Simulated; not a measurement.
Species: the europium ion Eu2+. Configuration: [Xe] 4f7 (the NIST ground configuration). Calculated with a radial shooting solver on a logarithmic mesh with Libxc functionals: scalar-relativistic Kohn-Sham, PBEsol, spin-polarised, spherical densities, finite nucleus; open shells are filled with parallel spins first (spin-orbit coupling, left out, can overturn this in heavy ions); Fermi nuclear charge, rms radius 5.1115 fm.

Local quantities along the radius. ELF = 1/(1 + alpha^2) is the electron localisation function; alpha = (tau - tau_W)/tau_unif compares the Pauli kinetic energy density with that of the uniform gas (summed over spins); s = |grad rho|/(2 (3 pi^2)^(1/3) rho^(4/3)) is the reduced gradient. tau is taken from the large components.

r (bohr),ELF,alpha,s
0.002115,0.999,0.02741,0.6172
0.002443,0.999,0.02894,0.5940
0.002798,0.999,0.03079,0.5767
0.003232,0.999,0.03330,0.5628
0.003703,0.999,0.03633,0.5537
0.004276,0.998,0.04047,0.5482
0.004899,0.998,0.04555,0.5469
0.005658,0.997,0.05265,0.5495
0.006482,0.996,0.06163,0.5561
0.007486,0.994,0.07462,0.5673
0.008577,0.992,0.09170,0.5823
0.009905,0.986,0.1175,0.6027
0.01135,0.977,0.1531,0.6263
0.01311,0.958,0.2095,0.6548
0.01501,0.922,0.2903,0.6833
0.0172,0.855,0.4120,0.7088
0.01987,0.733,0.6040,0.7239
0.02276,0.578,0.8543,0.7137
0.02629,0.426,1.161,0.6606
0.03012,0.342,1.387,0.5653
0.03478,0.331,1.421,0.4392
0.03985,0.393,1.243,0.3383
0.04602,0.516,0.9676,0.2850
0.05272,0.639,0.7510,0.2870
0.06089,0.724,0.6177,0.3282
0.06976,0.744,0.5860,0.3871
0.08056,0.696,0.6611,0.4531
0.0923,0.575,0.8593,0.4941
0.1066,0.416,1.185,0.4739
0.1221,0.339,1.398,0.3754
0.141,0.387,1.258,0.2549
0.1616,0.533,0.9360,0.2159
0.1866,0.683,0.6813,0.2642
0.2138,0.745,0.5853,0.3626
0.2469,0.705,0.6470,0.4956
0.2829,0.524,0.9537,0.6057
0.3241,0.286,1.582,0.5821
0.3743,0.232,1.818,0.3343
0.4288,0.407,1.206,0.1703
0.4952,0.649,0.7360,0.2044
0.5674,0.732,0.6054,0.3168
0.6553,0.700,0.6550,0.4537
0.7507,0.580,0.8507,0.5725
0.867,0.411,1.196,0.6373
0.9933,0.327,1.435,0.5972
1.147,0.376,1.288,0.5158
1.314,0.511,0.9773,0.5149
1.518,0.628,0.7697,0.6167
1.739,0.653,0.7291,0.7937
2.008,0.587,0.8389,1.077
2.301,0.438,1.133,1.482
2.657,0.229,1.835,2.150
3.044,0.081,3.364,3.165
3.516,0.017,7.493,4.985
4.028,0.003,18.43,8.028
4.652,0.000,53.79,13.92
5.33,0.000,156.3,24.32

On this mesh the ELF has minima near r = 0.035, 0.12, 0.37, 0.99 bohr, which separate the shells, and maxima near 0.070 (0.74), 0.21 (0.74), 0.57 (0.73), 1.7 (0.65).

Time and hardware: the calculation behind this took 0.23 s on one thread (processor not recorded).
